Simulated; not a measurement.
Relaxation of GeF3Cl (start shape: seesaw, trans Cl/F). Method: PBE0-D3(BJ)/def2-TZVP, restricted.

Input:
```yaml
crystal:
  periodic: [false, false, false]
  atoms:
    - { symbol: Ge, position_ang: [-0.1845, -0.3195, -0.0938] }
    - { symbol: Cl, position_ang: [-0.1845, -0.3195, 2.2201] }
    - { symbol: F, position_ang: [-0.1845, -0.3195, -1.9387] }
    - { symbol: F, position_ang: [1.6604, -0.3195, -0.0938] }
    - { symbol: F, position_ang: [-1.1069, 1.2782, -0.0938] }
basis:
  gaussian: { orbitals: def2-TZVP }
hamiltonian:
  xc: pbe0
  dispersion: d3bj
magnetization:
  spin_polarized: false
relax:
  f_tol: 0.004
  max_steps: 150
  escape_saddle: false
```

Output:

```
[...]
integrals: 0.10 GiB planned
1137 factors; their error is unknown
mean field: 0.91 GiB planned
mean field evaluation 1: about -77171.1621 eV, gradient 6.4e1 eV
mean field evaluation 2: about -77146.3000 eV, gradient 1.4e2 eV
mean field evaluation 4: about -77177.5406 eV, gradient 9.0e0 eV
mean field evaluation 8: about -77177.6997 eV, gradient 2.3e-1 eV
mean field evaluation 16: about -77178.0391 eV, gradient 3.6e-4 eV
mean field -77178.03909677 eV, -2836.2406236524 hartree, gradient 4.1e-5 eV, S^2 0.000000; 0 other end points of the search recorded, 0 dependent functions left out
the calculation of the forces begins
reference -77178.03911622 eV, -2836.2406243672 hartree; 38, 38 occupied and 140, 140 virtual orbitals, 1137 factors
relax step   1: F+E_penalty+E_count = -77178.11822697 eV  Δ(F+E_penalty+E_count) = +0.000e0 eV  max|allowed force component| = 4.871e0 eV/Å  Δτ_max = 0.0000 Å  (31 SCF iters, accepted)
these checks for a lower state are left out or cut short: starts, cluster_reference, orbital_swaps, neighbouring_geometries, increment
integrals: 0.10 GiB planned
1137 factors; their error is unknown
mean field: 0.92 GiB planned
mean field -77179.36236801 eV, -2836.2892529735 hartree, gradient 1.0e-5 eV, S^2 0.000000; 0 other end points of the search recorded, 0 dependent functions left out
the calculation of the forces begins
reference -77179.36238753 eV, -2836.2892536911 hartree; 38, 38 occupied and 140, 140 virtual orbitals, 1137 factors
relax step   2: F+E_penalty+E_count = -77179.44231467 eV  Δ(F+E_penalty+E_count) = -1.324e0 eV  max|allowed force component| = 2.715e0 eV/Å  Δτ_max = 0.1945 Å  (37 SCF iters, accepted)
these checks for a lower state are left out or cut short: starts, cluster_reference, orbital_swaps, neighbouring_geometries, increment
integrals: 0.10 GiB planned
1137 factors; their error is unknown
mean field: 0.91 GiB planned
mean field evaluation 32: about -77180.0266 eV, gradient 2.6e-5 eV
mean field -77180.02664322 eV, -2836.3136646374 hartree, gradient 9.8e-6 eV, S^2 0.000000; 0 other end points of the search recorded, 0 dependent functions left out
the calculation of the forces begins
reference -77180.02666247 eV, -2836.3136653447 hartree; 38, 38 occupied and 140, 140 virtual orbitals, 1137 factors
relax step   3: F+E_penalty+E_count = -77180.10722218 eV  Δ(F+E_penalty+E_count) = -6.649e-1 eV  max|allowed force component| = 2.162e0 eV/Å  Δτ_max = 0.2000 Å  (36 SCF iters, accepted)
these checks for a lower state are left out or cut short: starts, cluster_reference, orbital_swaps, neighbouring_geometries, increment
integrals: 0.11 GiB planned
1137 factors; their error is unknown
mean field: 0.93 GiB planned
mean field -77180.60180552 eV, -2836.3348014619 hartree, gradient 8.1e-6 eV, S^2 0.000000; 0 other end points of the search recorded, 0 dependent functions left out
the calculation of the forces begins
reference -77180.60182439 eV, -2836.3348021553 hartree; 38, 38 occupied and 140, 140 virtual orbitals, 1137 factors
relax step   4: F+E_penalty+E_count = -77180.68395393 eV  Δ(F+E_penalty+E_count) = -5.767e-1 eV  max|allowed force component| = 8.236e-1 eV/Å  Δτ_max = 0.1945 Å  (36 SCF iters, accepted)
these checks for a lower state are left out or cut short: starts, cluster_reference, orbital_swaps, neighbouring_geometries, increment
integrals: 0.10 GiB planned
1137 factors; their error is unknown
mean field: 0.92 GiB planned
mean field -77180.87767661 eV, -2836.3449395377 hartree, gradient 2.3e-5 eV, S^2 0.000000; 0 other end points of the search recorded, 0 dependent functions left out
the calculation of the forces begins
reference -77180.87769533 eV, -2836.3449402255 hartree; 38, 38 occupied and 140, 140 virtual orbitals, 1137 factors
relax step   5: F+E_penalty+E_count = -77180.95993466 eV  Δ(F+E_penalty+E_count) = -2.760e-1 eV  max|allowed force component| = 4.748e-1 eV/Å  Δτ_max = 0.1946 Å  (33 SCF iters, accepted)
these checks for a lower state are left out or cut short: starts, cluster_reference, orbital_swaps, neighbouring_geometries, increment
integrals: 0.10 GiB planned
1137 factors; their error is unknown
mean field: 0.92 GiB planned
mean field -77180.96104079 eV, -2836.3480031146 hartree, gradient 8.2e-6 eV, S^2 0.000000; 0 other end points of the search recorded, 0 dependent functions left out
the calculation of the forces begins
reference -77180.96105954 eV, -2836.3480038037 hartree; 38, 38 occupied and 140, 140 virtual orbitals, 1137 factors
relax step   6: F+E_penalty+E_count = -77181.04359042 eV  Δ(F+E_penalty+E_count) = -8.366e-2 eV  max|allowed force component| = 6.760e-2 eV/Å  Δτ_max = 0.1453 Å  (31 SCF iters, accepted)
these checks for a lower state are left out or cut short: starts, cluster_reference, orbital_swaps, neighbouring_geometries, increment
integrals: 0.11 GiB planned
1137 factors; their error is unknown
mean field: 0.93 GiB planned
mean field evaluation 64: about -77180.9610 eV, gradient 2.7e-5 eV
mean field -77180.96103481 eV, -2836.3480028951 hartree, gradient 2.7e-5 eV, S^2 0.000000; 0 other end points of the search recorded, 0 dependent functions left out
the calculation of the forces begins
reference -77180.96105357 eV, -2836.3480035843 hartree; 38, 38 occupied and 140, 140 virtual orbitals, 1137 factors
relax step   7: F+E_penalty+E_count = -77181.04371672 eV  Δ(F+E_penalty+E_count) = -1.263e-4 eV  max|allowed force component| = 6.503e-2 eV/Å  Δτ_max = 0.0191 Å  (28 SCF iters, accepted)
these checks for a lower state are left out or cut short: starts, cluster_reference, orbital_swaps, neighbouring_geometries, increment
integrals: 0.11 GiB planned
1137 factors; their error is unknown
mean field: 0.93 GiB planned
mean field -77180.96166424 eV, -2836.3480260260 hartree, gradient 2.5e-5 eV, S^2 0.000000; 0 other end points of the search recorded, 0 dependent functions left out
the calculation of the forces begins
reference -77180.96168299 eV, -2836.3480267152 hartree; 38, 38 occupied and 140, 140 virtual orbitals, 1137 factors
relax step   8: F+E_penalty+E_count = -77181.04428243 eV  Δ(F+E_penalty+E_count) = -5.657e-4 eV  max|allowed force component| = 5.507e-3 eV/Å  Δτ_max = 0.0087 Å  (29 SCF iters, accepted)
these checks for a lower state are left out or cut short: starts, cluster_reference, orbital_swaps, neighbouring_geometries, increment
integrals: 0.11 GiB planned
1137 factors; their error is unknown
mean field: 0.93 GiB planned
mean field -77180.96166422 eV, -2836.3480260253 hartree, gradient 2.4e-5 eV, S^2 0.000000; 0 other end points of the search recorded, 0 dependent functions left out
the calculation of the forces begins
reference -77180.96168297 eV, -2836.3480267145 hartree; 38, 38 occupied and 140, 140 virtual orbitals, 1137 factors
relax step   9: F+E_penalty+E_count = -77181.04428326 eV  Δ(F+E_penalty+E_count) = -8.252e-7 eV  max|allowed force component| = 1.522e-4 eV/Å  Δτ_max = 0.0002 Å  (19 SCF iters, accepted)
integrals: 0.11 GiB planned
1137 factors; their error is unknown
mean field: 0.93 GiB planned
mean field -77180.96166422 eV, -2836.3480260253 hartree, gradient 2.4e-5 eV, S^2 0.000000; 1 other end points of the search recorded, 0 dependent functions left out
the calculation of the forces begins
reference -77180.96168297 eV, -2836.3480267145 hartree; 38, 38 occupied and 140, 140 virtual orbitals, 1137 factors
Total energy: -77181.04430201 eV, -2836.3510629082 hartree
Atom 0 at     0.011967     0.020767    -0.042089 Å, force     0.000041     0.000070    -0.000145 eV/Å
Atom 1 at    -0.503676    -0.872338     1.771372 Å, force    -0.000044    -0.000076     0.000152 eV/Å
Atom 2 at    -0.524264    -0.907999    -1.359067 Å, force    -0.000007    -0.000013    -0.000010 eV/Å
Atom 3 at     1.695420     0.194309    -0.185107 Å, force     0.000011     0.000006     0.000001 eV/Å
Atom 4 at    -0.679447     1.565460    -0.185109 Å, force    -0.000000     0.000013     0.000001 eV/Å
Dipole moment:    -0.063441    -0.109880     0.223101 e Å
```

Vibrations at the relaxed geometry, end of the output:

```
integrals: 0.11 GiB planned
1137 factors; their error is unknown
mean field: 0.93 GiB planned
mean field -77180.96166403 eV, -2836.3480260183 hartree, gradient 1.8e-6 eV, S^2 0.000000; 0 other end points of the search recorded, 0 dependent functions left out
the calculation of the forces begins
reference -77180.96168289 eV, -2836.3480267113 hartree; 38, 38 occupied and 140, 140 virtual orbitals, 1137 factors
Total energy: -77181.04430421 eV, -2836.3510629889 hartree
Atom 0 at     0.011967     0.020767    -0.042089 Å, force     0.000102     0.000176    -0.000372 eV/Å
Atom 1 at    -0.503676    -0.872338     1.771372 Å, force    -0.000138    -0.000239     0.000528 eV/Å
Atom 2 at    -0.524264    -0.907999    -1.359067 Å, force     0.000055     0.000095    -0.000029 eV/Å
Atom 3 at     1.695420     0.194309    -0.185107 Å, force     0.000033    -0.000040    -0.000064 eV/Å
Atom 4 at    -0.679447     1.565460    -0.185109 Å, force    -0.000052     0.000009    -0.000064 eV/Å
Dipole moment:    -0.063440    -0.109880     0.223101 e Å
Vibrations: 169.53 169.55 242.57 242.60 264.49 476.63 742.89 781.12 781.20 cm⁻¹, zero-point energy 0.239945 eV
```

Outcome: the intended bonds are there, in a shape that is tetrahedral; minimum. Bonds are judged by distance (1.2 times the sum of covalent radii, 1.32 for bridging hydrogen, 1.5 where pieces are held stiffly; atoms across a flat four-ring of two O, N, S or halogen bridges, and doubly bridged s-block atoms, are not joined).
